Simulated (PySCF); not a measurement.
Al(H)3(NH3) (AlH6N), SMILES N.[AlH3] (of its parts, which are bonded in the computed structure), neutral, multiplicity 1. Atoms are numbered in the order given.

```xyz
8

Al     0.0000     0.0000     0.8048
H      1.3703     0.7912     1.0625
H     -1.3703     0.7912     1.0625
H      0.0000    -1.5823     1.0625
N      0.0000     0.0000    -1.2559
H     -0.8205    -0.4737    -1.6197
H      0.8205    -0.4737    -1.6197
H      0.0000     0.9474    -1.6197
```
Charge 0, spin multiplicity 1.

Geometry optimised at PBE0-D3(BJ)/def2-TZVP.

Computed with M06-2X/def2-TZVPD in PySCF.

Gas-phase values at a fixed geometry.

```json
{
 "total_energy": "-300.76999 hartree",
 "point_group": "C3v",
 "highest_occupied_level": "-8.57 eV",
 "lowest_empty_level": "-0.43 eV",
 "orbital_gap": "8.14 eV",
 "dipole_moment": "5.36 D",
 "quadrupole, principal values (traceless, Buckingham form, about the centre of nuclear charge)": "-3.81, -3.81, 7.61 D·Å",
 "mean_static_polarisability": "46.3 bohr³ (6.87 Å³)",
 "polarisability_principal_values": "46.1, 46.4, 46.5 bohr³"
}
```
